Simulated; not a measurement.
Exchange energies: the exact (Fock) value of the Kohn-Sham orbitals and density-functional approximations, as 100 (|E| - |E exact|)/|E exact|, negative where the magnitude is too small. Species: N3+ [He] 2s2; B2+ [He] 2s1; Yb [Xe] 4f14 6s2. All-electron calculation, non-relativistic Kohn-Sham, PBE, spin-polarised, spherical densities, point nucleus. Program: a radial shooting solver on a logarithmic mesh with Libxc functionals. Every spin shell is full or empty, so the densities are truly spherical. Functionals are evaluated on that one density, not self-consistently.

functional            N3+       B2+        Yb
exact (hartree)  -5.12570  -3.21950  -275.800
LDA                -12.75    -13.35     -3.79
B88                 -0.14     -0.27     +0.35
PBEsol              -5.24     -5.58     -1.63
revPBE              +0.27     +0.09     +0.02
OPTX                0.00     -0.10     +2.00
G96                 -0.12     -0.09     +0.73
EV93                +4.58     +4.49     -0.19
SCAN                -0.34     -0.06     +0.29
MVS                 -0.59     -0.17     +0.25

Time and hardware: 3 timed runs behind this needed 0.07 to 0.3 s of wall time each, on one thread (processor not recorded).
